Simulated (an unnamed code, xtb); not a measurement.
# C4H8N2SSi: which of two isomers lies lower

Structure X: `CSc1cncn1[SiH3]`, a singlet. Structure Y: `CS[SiH2]n1ccnc1`, a singlet. Both are isolated molecules in the gas phase, relaxed with PBE0-D3(BJ)/def2-SVP; the shapes shown needn't be the lowest conformers.

X (Å):

```xyz
16

C     0.5491   -1.9871    2.7730
C    -0.1063   -0.1968    0.8452
C    -0.8987    0.5363    1.7019
C    -0.9996    1.5263   -0.1839
N    -1.4430    1.6034    1.0367
N    -0.1678    0.4417   -0.3821
S     0.8591   -1.6442    1.0339
Si    0.6430   -0.0171   -1.8999
H     1.1163   -2.8958    3.0132
H     0.9036   -1.1604    3.4052
H    -0.5202   -2.1688    2.9525
H    -1.1018    0.3497    2.7544
H    -1.2322    2.2184   -0.9941
H     2.1183    0.0044   -1.7069
H     0.2135    1.0116   -2.8844
H     0.2005   -1.3766   -2.3121
```

Y (Å):

```yaml
atoms:
  - { symbol: C, position_ang: [-0.4558, -1.8972, -1.0641] }
  - { symbol: C, position_ang: [-2.4422, 1.3025, -0.1896] }
  - { symbol: C, position_ang: [-3.4609, 1.2855, 0.7279] }
  - { symbol: C, position_ang: [-1.6917, 0.8298, 1.8184] }
  - { symbol: N, position_ang: [-1.2882, 1.0088, 0.5151] }
  - { symbol: N, position_ang: [-2.9770, 0.9888, 1.9752] }
  - { symbol: S, position_ang: [0.3341, -0.4342, -1.8170] }
  - { symbol: Si, position_ang: [0.3600, 0.8542, -0.1313] }
  - { symbol: H, position_ang: [-0.5734, -2.6349, -1.8684] }
  - { symbol: H, position_ang: [-1.4466, -1.6443, -0.6619] }
  - { symbol: H, position_ang: [0.1741, -2.3297, -0.2744] }
  - { symbol: H, position_ang: [0.8790, 2.1592, -0.6186] }
  - { symbol: H, position_ang: [1.1430, 0.3386, 1.0258] }
  - { symbol: H, position_ang: [-2.4288, 1.4795, -1.2629] }
  - { symbol: H, position_ang: [-4.5204, 1.4695, 0.5530] }
  - { symbol: H, position_ang: [-0.9813, 0.5808, 2.6083] }
```

Runs give these differences E(Y) − E(X): GFN2-xTB −9.9 kcal/mol; HF/STO-3G −11.8 kcal/mol (at GFN2-xTB geometries); r2SCAN-D4/def2-SVP −23.3 kcal/mol (at GFN2-xTB geometries).

Estimate E(Y) − E(X) at the level CCSD(T)/def2-SVP + ΔMP2/def2-TZVPP.

Calculated at CCSD(T)/def2-SVP + ΔMP2/def2-TZVPP: E(Y) − E(X) = −24.4 kcal/mol, so structure Y lies lower.

Level by level:

```
                             level              geometry  E(Y) − E(X) (kcal/mol)  departure from the last row (kcal/mol)  job, with rough time for the two
                          GFN2-xTB              GFN2-xTB                      −9.9                                   +14.5                      optimisation
                         HF/STO-3G              GFN2-xTB                     −11.8                                   +12.6              single point, 0.56 s
                r2SCAN-D4/def2-SVP              GFN2-xTB                     −23.3                                    +1.1               single point, 6.3 s
              PBE0-D3(BJ)/def2-SVP  PBE0-D3(BJ)/def2-SVP                     −24.0                                    +0.4                optimisation, 63 s
                       HF/def2-SVP  PBE0-D3(BJ)/def2-SVP                     −26.4                                    −2.0           part of the CCSD(T) run
                      MP2/def2-SVP  PBE0-D3(BJ)/def2-SVP                     −22.6                                    +1.8           part of the CCSD(T) run
                  CCSD(T)/def2-SVP  PBE0-D3(BJ)/def2-SVP                     −22.7                                    +1.7                      single point
CCSD(T)/def2-SVP + ΔMP2/def2-TZVPP  PBE0-D3(BJ)/def2-SVP                     −24.4                                                     single point, 2.5 min
```

As drawn, Y has 1 S–Si, 1 C–H in place of 1 C–S, 1 Si–H.

None of the levels shown reverses the order. The largest departure from CCSD(T)/def2-SVP + ΔMP2/def2-TZVPP is that of GFN2-xTB, 14.5 kcal/mol. The last row adds to CCSD(T) the change of the MP2 difference between the two basis sets, here −1.7 kcal/mol.

With thermal terms from frequencies at re-optimised GFN2-xTB minima (ideal gas, soft modes damped towards free rotors, one conformer each, 298.15 K, 1 atm): on the last row, ΔE + ΔZPE = −22.4, ΔH = −22.4, ΔG = −22.6 kcal/mol.

The correlated steps freeze 16 core orbitals. Run with the unnamed code, xtb 6.7.1; the last row on 4 threads of Arm Neoverse V1 on a shared host.
